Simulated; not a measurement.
Input (B2PLYP/def2-TZVPD):

Input:
```yaml
crystal:
  periodic: [false, false, false]
  atoms:
    - {symbol: Ag, position_ang: [-0.00000000, -0.00000000, -0.32092593]}
    - {symbol: F, position_ang: [0.00000000, 0.00000000, 1.67594652]}
basis:
  gaussian:
    orbitals: def2-TZVPD
hamiltonian:
  xc: {name: B2PLYP}
magnetization: {spin_polarized: false}
correlation: {electrons: outside_noble_gas}
```

Output:

```
WARN dft: RAYON_NUM_THREADS=1 ignored (pool sized by the plan → 1); use --threads N
Functional definition: B2PLYP
integrals: 0.03 GiB planned
649 factors; integrals over basis functions are off by at most 6.7e-4 eV
mean field: 0.21 GiB planned
mean field evaluation 1: about -6702.4157 eV, gradient 4.8e1 eV
mean field evaluation 2: about -6702.4171 eV, gradient 4.8e1 eV
mean field evaluation 4: about -6705.7617 eV, gradient 1.2e1 eV
mean field evaluation 8: about -6705.9481 eV, gradient 3.6e-1 eV
mean field evaluation 16: about -6705.9486 eV, gradient 6.0e-5 eV
mean field -6705.94855380 eV, -246.4390638969 hartree, gradient 2.1e-6 eV, S^2 0.000000; 0 other end points of the search recorded, 0 dependent functions left out
5 core orbitals not correlated
reference -6705.94867596 eV, -246.4390683862 hartree; 9, 9 occupied and 66, 66 virtual orbitals, 649 factors
second order -18.24161576 eV of doubles, -0.00000000 eV of singles
Total energy: -6710.87391221 eV, -246.6200674801 hartree
```
